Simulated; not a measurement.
Lr3+, 100 electrons, occupied as [Rn] 5f14. All-electron calculation, scalar-relativistic Kohn-Sham, r2SCAN, spin-polarised, spherical densities, finite nucleus; meta-GGA in the generalised Kohn-Sham scheme; Fermi nuclear charge, rms radius 5.95 fm (estimated from 0.836 A^(1/3) + 0.57 fm). Program: a radial shooting solver on a logarithmic mesh with Libxc functionals.

Unscreened Slater integrals over Kohn-Sham orbitals (hartree). They are taken over the spin-up orbitals. Empty in this configuration: 7s.

F0(5f,5f): 0.93055
F2(5f,5f): 0.46136
F4(5f,5f): 0.30173
F6(5f,5f): 0.22184
F0(5f,6p): 0.70010
F2(5f,6p): 0.29558
G2(5f,6p): 0.17849
G4(5f,6p): 0.13363
F0(5f,6s): 0.82294
G3(5f,6s): 0.24279
F0(5f,5d): 1.0668
F2(5f,5d): 0.51773
F4(5f,5d): 0.33802
G1(5f,5d): 0.62786
G3(5f,5d): 0.38969
G5(5f,5d): 0.27890
F0(5f,7s): 0.40158
G3(5f,7s): 0.023566
F0(6p,6p): 0.60834
F2(6p,6p): 0.33334
F0(6p,6s): 0.66950
G1(6p,6s): 0.40493
F0(6p,5d): 0.74531
F2(6p,5d): 0.24059
G1(6p,5d): 0.066069
G3(6p,5d): 0.063771
F0(6p,7s): 0.38248
G1(6p,7s): 0.046221
F0(6s,6s): 0.76467
F0(6s,5d): 0.90174
G2(6s,5d): 0.15365
F0(6s,7s): 0.39411
G0(6s,7s): 0.018367
F0(5d,5d): 1.2784
F2(5d,5d): 0.67530
F4(5d,5d): 0.46132
F0(5d,7s): 0.41202
G2(5d,7s): 0.016180
F0(7s,7s): 0.31767

Time and hardware: the calculation behind this needed 0.41 s of wall time on one thread (processor not recorded).
